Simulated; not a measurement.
`F/C(=C/C(F)F)C(F)F` + `BCO` → `BCOC(F)F` + `C=C(F)C(F)F`  (substitution at a C–C bond)

Program: an electronic-structure code. Geometries: PBE0-D4/def2-TZVP. ΔE: electronic, gas phase. CCSD(T)/CBS is the MP2 limit (def2-TZVPP, def2-QZVPP) plus CCSD(T) − MP2 in def2-TZVPP, frozen cores. Functionals use def2-TZVPP. B3LYP here is the variant with VWN-RPA as its local correlation; programs differ in this. HSE06 is defined as in plane-wave codes. One conformer a species, not always the lowest. Close contacts that the SMILES don't draw, and that count in the energies: O···B 1.68 Å in `BCO`.

```json
{"level": "PBE-D4", "ΔE (kcal/mol)": "-2.5", "difference from CCSD(T)/CBS": "2.4"}
{"level": "revPBE-D4", "ΔE (kcal/mol)": "-3.0", "difference from CCSD(T)/CBS": "1.9"}
{"level": "B3LYP-D4", "ΔE (kcal/mol)": "-6.5", "difference from CCSD(T)/CBS": "-1.6"}
{"level": "r2SCANh-D4", "ΔE (kcal/mol)": "-5.7", "difference from CCSD(T)/CBS": "-0.8"}
{"level": "HSE06-D4", "ΔE (kcal/mol)": "-4.6", "difference from CCSD(T)/CBS": "0.3"}
{"level": "CAM-B3LYP-D4", "ΔE (kcal/mol)": "-6.8", "difference from CCSD(T)/CBS": "-1.9"}
{"level": "PBE", "ΔE (kcal/mol)": "-2.7", "difference from CCSD(T)/CBS": "2.2"}
{"level": "revPBE", "ΔE (kcal/mol)": "-3.4", "difference from CCSD(T)/CBS": "1.5"}
{"level": "BLYP", "ΔE (kcal/mol)": "-5.4", "difference from CCSD(T)/CBS": "-0.5"}
{"level": "r2SCAN", "ΔE (kcal/mol)": "-5.3", "difference from CCSD(T)/CBS": "-0.4"}
{"level": "PBE0", "ΔE (kcal/mol)": "-4.8", "difference from CCSD(T)/CBS": "0.1"}
{"level": "r2SCAN0", "ΔE (kcal/mol)": "-6.5", "difference from CCSD(T)/CBS": "-1.6"}
{"level": "HSE06", "ΔE (kcal/mol)": "-4.8", "difference from CCSD(T)/CBS": "0.1"}
{"level": "CAM-B3LYP", "ΔE (kcal/mol)": "-7.0", "difference from CCSD(T)/CBS": "-2.1"}
{"level": "HF/def2-SVP", "ΔE (kcal/mol)": "-16.6", "difference from CCSD(T)/CBS": "-11.7"}
{"level": "SCS-MP2/def2-TZVPP", "ΔE (kcal/mol)": "-4.9", "difference from CCSD(T)/CBS": "0.0"}
{"level": "CCSD(T)/CBS", "ΔE (kcal/mol)": "-4.9", "difference from CCSD(T)/CBS": "0"}
```

Largest T1 diagnostic among the species: 0.012.

Leaving LDA and LC-ωPBE aside and taking each functional with its dispersion term where it has one, the values, not all of them listed here, spread over 6.7 kcal/mol, from BHLYP-D4 to PBE-D4. LDA lies +1.3 kcal/mol from PBE without D4. At CCSD(T), def2-SVP lies −0.8 kcal/mol from the extrapolated value and def2-TZVPP +0.1 kcal/mol.

CCSD(T)/CBS has its own doubt, a few kJ/mol and more with outer-core shells, so smaller differences from it don't rank the levels.

Wall-clock times of runs on species here (8 to 12 atoms): revPBE-D4/def2-TZVPP single point (4 runs), 1.2 to 11 s each on 2 to 4 threads, plus one NVIDIA H100 GPU for one of the runs; BHLYP-D4/def2-TZVPP single point (4 runs), 1.7 to 9.6 s each on 2 to 4 threads, plus one NVIDIA H100 GPU for one of the runs; CCSD(T)/def2-SVP single point (4 runs), 1.1 to 8.5 s each on 2 to 4 threads, plus one NVIDIA H100 GPU for one of the runs; PBE0-D4/def2-TZVP vibrational analysis (4 runs), 49 s to 2.7 min each on 2 to 4 threads, plus one NVIDIA H100 GPU for one of the runs. They ran on various AMD EPYC and Arm Neoverse processors. The hosts and some GPUs were shared with other jobs. The program was a development build.
